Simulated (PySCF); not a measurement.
# Assignment exercise: C₇H₆N₂

Molfile (atoms numbered from 1):
```
C7H6N2
     RDKit          3D

 15 16  0  0  0  0  0  0  0  0999 V2000
    1.9734   -0.5371    0.1239 C   0  0  0  0  0  0  0  0  0  0  0  0
    1.6878    0.8135   -0.2194 C   0  0  0  0  0  0  0  0  0  0  0  0
    0.3955    1.2463   -0.2971 C   0  0  0  0  0  0  0  0  0  0  0  0
   -0.6222    0.3694   -0.0424 N   0  0  0  0  0  0  0  0  0  0  0  0
   -1.9835    0.5363   -0.0511 C   0  0  0  0  0  0  0  0  0  0  0  0
   -2.4998   -0.7012    0.2838 C   0  0  0  0  0  0  0  0  0  0  0  0
   -1.5262   -1.6164    0.4968 N   0  0  0  0  0  0  0  0  0  0  0  0
   -0.3877   -0.9709    0.2997 C   0  0  0  0  0  0  0  0  0  0  0  0
    0.9515   -1.4159    0.3797 C   0  0  0  0  0  0  0  0  0  0  0  0
    3.0115   -0.8695    0.1825 H   0  0  0  0  0  0  0  0  0  0  0  0
    2.4945    1.5183   -0.4238 H   0  0  0  0  0  0  0  0  0  0  0  0
    0.1095    2.2670   -0.5545 H   0  0  0  0  0  0  0  0  0  0  0  0
   -2.4495    1.4890   -0.2871 H   0  0  0  0  0  0  0  0  0  0  0  0
   -3.5551   -0.9592    0.3777 H   0  0  0  0  0  0  0  0  0  0  0  0
    1.1247   -2.4589    0.6461 H   0  0  0  0  0  0  0  0  0  0  0  0
  1  2  1  0
  2  3  2  0
  3  4  1  0
  4  5  1  0
  5  6  2  0
  6  7  1  0
  7  8  2  0
  8  9  1  0
  9  1  2  0
  8  4  1  0
  1 10  1  0
  2 11  1  0
  3 12  1  0
  5 13  1  0
  6 14  1  0
  9 15  1  0
M  END
```

[PySCF 2.14: coordinates at the PBE0-D3(BJ)/def2-SVP level; PBE0/pcSseg-1 with gauge-including orbitals; spin–spin couplings from B3LYP/pcJ-1 (without the spin–dipole term); gas phase; one conformer; non-relativistic Hamiltonian]

Referencing at the same level of theory: ¹³C and ¹H vs TMS.

Question: Assign these signals to the numbered atoms. ¹³C{¹H} NMR (computed): δ 148.2 (C), 141.0 (CH), 129.2 (CH), 127.1 (CH), 125.3 (CH), 117.1 (CH), 114.7 (CH).

Answer: 
148.2 → C8, ring-fusion aromatic carbon
141.0 → C6, aromatic CH next to a ring nitrogen: the adjacent pyridine-type nitrogen withdraws density from it
129.2 → C3, aromatic CH next to a ring nitrogen
127.1 → C1, aromatic CH: the aromatic region
125.3 → C9, aromatic CH
117.1 → C2, aromatic CH
114.7 → C5, aromatic CH next to a ring nitrogen

C1 and C9 lie closer than the usual error of such a calculation, so a measured spectrum could show them in the other order.

Question: Assign these signals to the numbered atoms. ¹H NMR (500 MHz, computed): δ 8.16 (dt, J = 7.8, 1.1 Hz, 1H), 7.75 (dd, J = 10.1, 1.1 Hz, 1H), 7.75 (d, J = 1.4 Hz, 1H), 7.56 (d, J = 1.4 Hz, 1H), 7.19 (ddd, J = 10.1, 7.6, 1.0 Hz, 1H), 6.82 (t, J = 7.7 Hz, 1H).

Answer: 
```tsv
δ (ppm)	atoms	environment	reason
8.16	H12	hydrogen on an aromatic CH next to a ring nitrogen	ring current plus the neighbouring ring nitrogen
7.75	H15	hydrogen on an aromatic CH	it sits in the deshielding region of the aromatic ring current
7.75	H14	hydrogen on an aromatic CH next to a ring nitrogen	ring-current deshielding
7.56	H13	hydrogen on an aromatic CH next to a ring nitrogen	–
7.19	H10	hydrogen on an aromatic CH	ring-current deshielding
6.82	H11	hydrogen on an aromatic CH	–
```

H15 and H14 lie closer than the usual error of such a calculation, so a measured spectrum could show them in the other order.

Splittings below 1 Hz are ignored in the labels, and close J values are merged. Unscaled 3J(H,H) at this level run about 10 % above measured values. Shifts are as computed. Against solution values, carbons near 30 ppm lie about +2 ppm off and those near 130 ppm about +5 ppm. Of 1211 compounds with measured shifts, 218 miss one by over three times the rms of a fit or turn the order of signals round; such compounds aren't used in these exercises.

Wall-clock times with 15 atoms in the input: PBE0/pcSseg-1 NMR shielding, 23 s; B3LYP/pcJ-1 indirect spin-spin coupling, 49 s. They ran on one thread (processor not recorded). The times give a sense of scale, and aren't a controlled comparison.
